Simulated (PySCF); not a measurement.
Ga2(mu-OMe)2(Cl)4 (C2H6Cl4Ga2O2), SMILES C[O][Ga]([Cl])[Cl].C[O][Ga]([Cl])[Cl] (of the two monomers; the molecule is their bridged dimer), neutral, multiplicity 1.

The structure is a stationary point at PBE0-D3(BJ)/def2-SVP. The isomer is the one that the SMILES or the coordinates give; other isomers of the formula were not compared. The values are those of a single conformer.

All values below come from PySCF with B3LYP/def2-SVP.

The molecule is in vacuum.

Computed frontier levels, gap, dipole moment and polarisability:
| Quantity | Value |
|---|---|
| highest occupied level | -8.59 eV |
| lowest empty level | -1.32 eV |
| orbital gap | 7.27 eV |
| dipole moment | 0.00 D |
| quadrupole, principal values (traceless, Buckingham form, about the centre of nuclear charge) | -16.77, -9.11, 25.88 D·Å |
| mean static polarisability | 105.8 bohr³ (15.68 Å³) |
| polarisability, principal values | 92.2, 108.8, 116.4 bohr³ |
